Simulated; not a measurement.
Reactions of C₃H₉FGeO (`CC(C)[O][GeH2][F]`).

Calculated with an electronic-structure code (gas phase, PBE0-D4/def2-TZVP geometries, no zero-point term in ΔE). CBS: MP2 limit from def2 TZ/QZ plus the TZ coupled-cluster correction, frozen cores. This one scheme is used for every species, atoms too. Functionals use def2-TZVPP. B3LYP here is the variant with VWN-RPA as its local correlation; programs differ in this. Open shells (•) are unrestricted, without spin–orbit coupling. Spin–orbit coupling would lower the free atoms: a little for C, F, O; clearly for Ge. def2 core potentials past Kr. For Ge, In, Sn outer-core shells are correlated without core-valence functions, so the limit isn't a true one: a few kJ/mol of doubt a bond, and 10 to 20 or more in all where bonds break to atoms. Scalar relativity is left out up to krypton. Each species was taken in one conformer, which may not be the lowest.

| reaction | B3LYP-D4 (kcal/mol) | PBE-D4 (kcal/mol) | r2SCAN-D4 (kcal/mol) | CCSD(T)/CBS(def2) (kcal/mol) |
| --- | --- | --- | --- | --- |
| `CC(C)[O][GeH2][F]` → `[OH][GeH2][F]` + propene | 16.0 | 18.0 | 18.8 | 17.1 |
| `CC(C)[O][GeH2][F]` + ethane → `CCC(C)C` + `[OH][GeH2][F]` | -4.8 | -5.9 | -5.6 | -7.1 |
| `CC(C)[O][GeH2][F]` + `C[C](=O)[InH2]` → `[F][GeH2][InH2]` + `CC(=O)OC(C)C` | -17.1 | -18.2 | -18.3 | -15.4 |
| `CC(C)[O][GeH2][F]` → `CC(C)[O][Ge][F]` + H₂ | 6.9 | 7.7 | 12.8 | 11.9 |
| `CC(C)[O][GeH2][F]` → `[F][GeH2]`• + `CC(C)[O]`• | 93.4 | 93.3 | 93.0 | 104.7 |
| `CC(C)[O][GeH2][F]` + `BNC=C` → `C=C[NH][GeH2][F]` + `BOC(C)C` | 5.2 | 5.2 | 5.4 | 5.0 |
| `CC(C)[O][GeH2][F]` + `[F][Sn][O][SiH3]` → `[F][GeH2][O][SiH3]` + `CC(C)[O][Sn][F]` | 1.0 | 1.1 | 1.2 | 1.5 |
| `CC(C)[O][GeH2][F]` → `[F][GeH3]` + acetone | 24.5 | 24.6 | 26.7 | 28.6 |
| `CC(C)[O][GeH2][F]` → 3 C• + F• + Ge• + 9 H• + O• | 1336.9 | 1360.4 | 1343.8 | 1344.4 |
| `CC(C)[O][GeH2][F]` + `BNC(C)C` → `BN(C(C)C)C(C)C` + `[OH][GeH2][F]` | 0.4 | -0.5 | 0.1 | -1.6 |

Largest T1 diagnostic: 0.018, for `C[C](=O)[InH2]`.

Wall-clock times of runs on species here (2 to 24 atoms): PBE0-D4/def2-TZVPP single point (22 runs), 0.05 to 21 s each on 2 to 4 threads, plus one NVIDIA H100 GPU for 5 of the runs; PBE0-D4/def2-TZVP vibrational analysis (15 runs), 0.15 s to 5.1 min each on 2 to 4 threads, plus one NVIDIA H100 GPU for one of the runs. They ran on various AMD EPYC and Arm Neoverse processors (where recorded). Some hosts and some GPUs were shared with other jobs. The program was a development build.
